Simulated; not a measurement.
Q: The table gives one normalised radial function P(r) = r R(r) of Hs in [Rn] 5f14 6d6 7s2 (r in bohr). All-electron calculation, scalar-relativistic Kohn-Sham, PBE, spin-unpolarised, spherical densities, finite nucleus; Fermi nuclear charge, rms radius 5.97 fm (estimated from 0.836 A^(1/3) + 0.57 fm). Program: a radial shooting solver on a logarithmic mesh with Libxc functionals.

r              P
0.002621   0.0208
0.004168   0.0406
0.006683   0.0768
0.01071    0.1334
0.01718    0.1965
0.02754    0.2032
0.0438     0.0495
0.07021   -0.2330
0.1126    -0.1880
0.1805     0.3298
0.2893     0.0905
0.4638    -0.5721
0.7377     0.3203
1.183      1.0552
1.896      0.5254
3.04       0.0812
4.873      0.0030
7.751      0.0000

Which n and l does it have? It may be an empty orbital.

A: n = 6, l = 1: the number of nodes gives n - l - 1 = 4, the rise at small r (about r^(l+1), flatter next to the nucleus through relativity) gives l, and the extent must fit the shell. The curve is that of 6p. 6p: eigenvalue -47.169 eV, 4 radial nodes at r = 0.0478, 0.135, 0.304, 0.658 bohr, <r> = 1.29 bohr, 90 % of the charge inside 1.86 bohr.

Timing: the calculation behind this took 0.18 s of wall time on one thread (processor not recorded).
